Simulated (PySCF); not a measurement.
Series: molecular n-dopants and donors. Gas-phase values, no solvent. Each species was relaxed from one start; no search for lower structures was made at this level. Strings in code marks are SMILES.

The hole reorganisation energy (four-point) from two functionals at the same geometries (B3LYP-D3(BJ)/def2-SVP), both in PySCF: PBE-D3(BJ)/def2-SVP and PBE0-D3(BJ)/def2-SVP. 

```
species                                              PBE-D3(BJ)/def2-SVP (eV)
---------------------------------------------------  ------------------------
TTF `C1=CSC(=C2SC=CS2)S1`                                               0.230
dihydrodimethylphenazine `CN1c2ccccc2N(C)c2ccccc21`                     0.287
dipyranylidene `C1=CC(=C2C=COC=C2)C=CO1`                                0.312
```

Problem. What does PBE0-D3(BJ)/def2-SVP give for each?

Solution. 
- TTF `C1=CSC(=C2SC=CS2)S1`: 0.277
- dihydrodimethylphenazine `CN1c2ccccc2N(C)c2ccccc21`: 0.334
- dipyranylidene `C1=CC(=C2C=COC=C2)C=CO1`: 0.371
Over these rows, drawn at random from the members with no instability flagged (it was tested for open shells, ions and some series alone), PBE minus PBE0-D3(BJ): mean -0.051 eV, from -0.059 eV to -0.047 eV.
